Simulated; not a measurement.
What each rung costs, and what it gives

Saddle point of C$_{2}$H$_{7}$BFN, singlet (C₂H₇BFN ([CH3][N]([CH3])[BH][F]) → C₂H₅BFN ([CH3][N]1[CH2][B]1[F]) + H₂; bonds formed: B1–C5, H2–H6; bonds broken: B1–H2, C5–H6), PBE0-D4/def2-TZVP structure:

```
atom    x (Å)    y (Å)    z (Å)
  B1  -0.6209  -0.1131  -1.0281
  H2  -0.4313  -1.4135  -0.8551
  N3  -0.3636   0.5544   0.2350
  C4  -0.1699  -0.0450   1.5296
  C5   0.7350   0.6909  -0.6603
  H6   0.2754  -1.0164  -1.3521
  F7  -1.5800   0.0922  -1.9621
  H8   0.2110   0.6998   2.2339
  H9  -1.1249  -0.4145   1.9077
 H10   0.5450  -0.8828   1.5130
 H11   0.8487   1.6508  -1.1575
 H12   1.6755   0.1971  -0.4043
```

Barriers are electronic and count from the start structure reached by relaxing down the imaginary mode.

Computed with an electronic-structure code (basis: as named in each row); correlated methods freeze the cores. B3LYP uses VWN-RPA correlation. Extrapolation: Hartree–Fock as exp(−7.88 √X), correlation as X^−2.97.

Times are rough, for one single point on 4 threads of a shared host (Arm Neoverse V1).

The estimate by CCSD(T) at an estimated basis limit (MP2 extrapolated from triple and quadruple zeta, plus CCSD(T) − MP2 in triple zeta) is 344.3 kJ/mol.

| method | basis | time (s) | barrier (kJ/mol) | method less estimate |
| --- | --- | --- | --- | --- |
| HF | STO-3G | under 1 | 606.4 | 262.1 |
| PBE-D4 | STO-3G | under 1 | 473.9 | 129.6 |
| SPW92 | def2-SVP | under 1 | 272.7 | -71.6 |
| B3LYP-D4 | 6-31G | under 1 | 394.7 | 50.4 |
| PBE-D4 | def2-SVP | under 1 | 291.3 | -53.0 |
| PBE0-D4 | def2-SVP | under 1 | 313.9 | -30.4 |
| SPW92 | def2-TZVPP | 1 | 279.4 | -64.8 |
| PBE-D4 | def2-TZVPP | 2 | 296.4 | -47.9 |
| BLYP-D4 | def2-TZVPP | 2 | 325.8 | -18.5 |
| BHLYP-D4 | def2-TZVPP | 2 | 368.5 | 24.2 |
| PBE0-D4 | def2-TZVPP | 2 | 317.6 | -26.7 |
| B3LYP-D4 | def2-TZVPP | 2 | 340.6 | -3.7 |
| CAM-B3LYP-D4 | def2-TZVPP | 3 | 348.4 | 4.1 |
| wB97M-V | def2-SVP | 4 | 330.7 | -13.6 |
| r2SCAN-D4 | def2-TZVPP | 4 | 314.7 | -29.6 |
| r2SCAN0-D4 | def2-TZVPP | 4 | 329.3 | -15.0 |
| CCSD(T) | def2-SVP | 6 | 352.9 | 8.7 |
| B2PLYP | def2-TZVPP | 6 | 344.2 | -0.1 |
| PBE-QIDH | def2-TZVPP | 6 | 334.9 | -9.3 |
| RPA on PBE | def2-TZVPP | 6 | 345.1 | 0.8 |
| wB97X-V | def2-TZVPP | 7 | 340.3 | -4.0 |
| wB97M-V | def2-TZVPP | 8 | 336.7 | -7.6 |
| B97M-V | def2-TZVPP | 9 | 318.6 | -25.7 |
| MP2 | def2-QZVPP | 35 | 334.6 | -9.7 |
| CCSD(T) | def2-TZVPP | 170 | 345.9 | 1.6 |

All methods are single points on the PBE0-D4 structures.

No T1 diagnostic of these runs exceeds 0.013.

Labels in which every atom is bracketed show which atoms are joined, not bond orders.
